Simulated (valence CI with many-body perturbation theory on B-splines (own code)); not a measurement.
## Questions on Rg⁶¹⁺

Method: valence CI with perturbative core correlation (CI+MBPT): four valence electrons over a frozen Dirac-Fock core [Kr] 4d10, radial functions for each j: 7 s, 7 p, 7 d, 7 f, 4 g, 2 h, with the one-electron correlation potential Σ1, the two-electron term Σ2, the three-electron term Σ3, Breit, model QED; selected CI, second order for the rest, scaled by the run's own slope (own B-spline code, finite nucleus).

No measured spectrum was set against this ion. As an estimate, large intervals hold to a few tenths of a per cent, small ones and those within an open d or f shell to about a per cent. The list stops below the first excitations out of the core. The start configuration was taken from a lighter ion of the sequence.

Levels are named by their leading jj configuration (3d3/2^4 stands for four electrons in 3d with j = 3/2), which in mixed levels can hold well under half, so a name can repeat and another be missing.

Rates and lifetimes use the calculated energies. Strong lines usually hold to 10 to 20 %, long lifetimes can be off by a factor of two.

(1) What is the ground level?

(2) Name the longest-lived excited levels whose lifetime is computed, and their main decay.

(3) How well does LS coupling describe the low levels?

(4) What is the ionisation energy?

Results:

(1) (4f5/2^4) J=4, composition 41 % 4f4 3H + 33 % 4f4 5I + 11 % 4f4 1G, g = 0.796.

(2) (4f5/2^4) J=2 at 58279 cm⁻¹ lives 23.0 s, mostly by E2 to (4f5/2^4) J=4; (4f5/2^3 4f7/2) J=8 at 363470 cm⁻¹ lives 1.99 s, mostly by M1 to (4f5/2^3 4f7/2) J=7; (4f5/2^3 4f7/2) J=7 at 359260 cm⁻¹ lives 343 ms, mostly by M1 to (4f5/2^3 4f7/2) J=6.

(3) Among the lowest 20 levels the leading LS term, summed over configurations, holds 39 % on average. For single configurations the figures are 39 % in LS and 98 % in jj coupling. Terms mix most in the J = 4 level at 508140 cm⁻¹, where the leading one holds 24 %.

(4) 3928 eV.

The calculation behind this needed 1.9 min (wall time) on one thread of Intel Xeon at 2.3 GHz. The host was shared with other jobs, which can slow a run.
